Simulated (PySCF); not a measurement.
## Trend along the sixth-period p block: MCl molecules

HF with triple-zeta basis sets in PySCF, for the lowest determinant that a PBE0 search found; no spin–orbit coupling. De refers to high-spin ground-configuration atoms. A positive dipole means M(−)Cl(+).

```csv
M,basis,reference,state (unpaired electrons),Re (Å),ωe (cm⁻¹),De (eV),μ (D)
Tl,x2c-TZVPPall,RHF,singlet (closed shell),2.532,272,3.16,-5.01
Pb,x2c-TZVPPall,UHF,doublet (π ↑),2.484,307,2.41,-4.18
Bi,x2c-TZVPPall,UHF,triplet (π ↑↑),2.454,334,1.57,-3.60
At,def2-TZVPP,RHF,singlet (closed shell),2.407,383,0.78,-2.15
```

The shortest bond is that of AtCl (2.407 Å), the longest that of TlCl (2.532 Å). TlCl is bound most strongly (3.16 eV) and AtCl least (0.78 eV).

The rows differ in basis set, which adds steps of its own.

Relativity is treated differently too: Tl spin-free X2C; Pb spin-free X2C; Bi spin-free X2C; At scalar-relativistic core potentials.

The state changes along the series, so neighbouring rows are not always alike in their bonding.

These are scalar-relativistic numbers at best; spin–orbit coupling would shift them, the dissociation energy most. Where the molecule has an RHF reference, its open-shell atoms are computed with UHF. Hartree–Fock leaves out correlation, which carries a large part of most bond energies and some tenths to 1 eV of ionisation energies. States were picked by a PBE0 search and need not be the measured ground states.
